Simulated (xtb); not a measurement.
C6H11O, doublet, geometry from GFN2-xTB; xtb with GFN2-xTB with ALPB(water).

This input is right and runs as meant.

The xtb input:
```
$ xtb mol.xyz --gfn 2 --chrg 0 --uhf 1 --alpb water --json

# file mol.xyz
18

C     -1.65634730     1.87644218    -0.36374093
C     -0.95294037     0.59143025    -0.45007657
C     -1.88348433    -0.59191470    -0.19904834
C      0.21475076     0.58077831     0.60352342
C      1.13290251    -0.58691461     0.34703274
C      2.26085605    -0.29995557    -0.61177397
O      0.96462992    -1.67010032     0.85157167
H     -2.48157420     1.99773403     0.31076320
H     -1.25949758     2.75053785    -0.84352557
H     -0.48813316     0.49254899    -1.43902477
H     -2.62839017    -0.65616209    -0.98871208
H     -2.39751921    -0.47206496     0.75176355
H     -1.32384492    -1.52292057    -0.17051116
H     -0.22966139     0.49164889     1.59477409
H      0.76497174     1.51843168     0.52816450
H      1.89641650     0.24134051    -1.48135408
H      2.73905432    -1.22539475    -0.92137717
H      2.99671484     0.32590792    -0.10903183
```

It converges to -22.43377 Eh.

Edit:
```diff
 # file mol.xyz
-18
+19
+H    -1.32384492   -1.52292057   -0.17051116
```

Problem. What does the program do after this edit?

Solution. The line of atom 13 was pasted twice. The program stops before any SCF cycle: `-1- Found *very* short distance of  0.000E+00 for H13-H14`.

Edit:
```diff
-$ xtb mol.xyz --gfn 2 --chrg 0 --uhf 1 --alpb water --json
+$ xtb mol.xyz --gfn 2 --chrg 1 --uhf 1 --alpb water --json
```

Problem. Predict the outcome of the edited job.

Solution. The charge was typed as 1. The run ends without an error, but with the wrong result: -22.06605 Eh against -22.43377 Eh for the correct input (230.7 kcal/mol). Signs: gap 0.70 eV in place of 1.85 eV; gradient norm 0.063 Eh/bohr in place of 0.025 Eh/bohr.

Edit:
```diff
-$ xtb mol.xyz --gfn 2 --chrg 0 --uhf 1 --alpb water --json
+$ xtb mol.xyz --gfn 2 --chrg 0 --uhf 1 --alpb hexaen --json
```

Problem. What happens when this is run?

Solution. The solvent name is misspelt. The program stops before any SCF cycle: `-1- solv_model_loadInternalParam: solvent: 'hexaen' is not parametrized`.

Edit:
```diff
-$ xtb mol.xyz --gfn 2 --chrg 0 --uhf 1 --alpb water --json
+$ xtb mol.xyz --gfn 2 --chrg 0 --uhf 1 --alpb water --solvent --json
```

Problem. What happens when this is run?

Solution. An option is misspelt. The program ignores the option; the run is otherwise unchanged.
